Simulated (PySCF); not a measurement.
## Cost against result

Saddle point of CH₄BClO, closed shell (CH₄BClO ([CH3][B]([OH])[Cl]) → CH₂BCl ([CH2][B][Cl]) + H₂O (still joined by a long B–O bond); bonds formed: O2–H4; bonds broken: C3–H4; bonds weakened to dative contacts: B1–O2), PBE0-D4/def2-TZVP structure:

```tsv
atom	x (Å)	y (Å)	z (Å)
B1	0.0567	0.4950	0.4394
O2	-0.3626	-0.8844	0.9991
C3	0.3238	0.2658	-0.9623
H4	0.2187	-1.0093	0.0115
Cl5	0.3876	1.7237	1.6325
H6	-1.3116	-1.0690	1.0000
H7	0.9930	0.8731	-1.5598
H8	-0.3056	-0.3949	-1.5605
```

Barriers are electronic and count from the start structure reached by relaxing down the imaginary mode.

Computed with PySCF 2.14 with density fitting (its default auxiliary sets; JK sets also for MP2 and CCSD(T)) (basis: as named in each row); correlated methods freeze the cores. B3LYP uses VWN-RPA correlation. Extrapolation: Hartree–Fock as exp(−7.88 √X), correlation as X^−2.97.

Times are rough, for one single point on 4 threads of a shared host (INTEL XEON PLATINUM 8581C).

The estimate by CCSD(T) at an estimated basis limit (MP2 extrapolated from triple and quadruple zeta, plus CCSD(T) − MP2 in triple zeta) is 3.699 eV.

```csv
method,basis,time (s),barrier (eV),method less estimate
HF,STO-3G,under 1,5.607,1.909
B3LYP-D4,6-31G,2,3.815,0.116
PBE0-D4,def2-SVP,3,3.645,-0.054
MP2,def2-QZVPP,3,3.650,-0.049
PBE-D4,def2-SVP,3,3.407,-0.292
SPW92,def2-TZVPP,5,3.172,-0.526
CCSD(T),def2-SVP,7,3.863,0.164
PBE0-D4,def2-TZVPP,7,3.590,-0.109
BHLYP-D4,def2-TZVPP,8,3.933,0.234
B3LYP-D4,def2-TZVPP,8,3.672,-0.026
PBE-D4,def2-TZVPP,8,3.370,-0.328
r2SCAN-D4,def2-TZVPP,15,3.575,-0.124
wB97M-V,def2-TZVPP,160,3.661,-0.038
CCSD(T),def2-TZVPP,170,3.718,0.020
```

All methods are single points on the PBE0-D4 structures.

T1 diagnostic: at most 0.013.

Labels in which every atom is bracketed show which atoms are joined, not bond orders.

Hardware for the timed runs behind this: 4 threads of Intel Xeon Platinum 8581C. The machines were shared with other jobs.
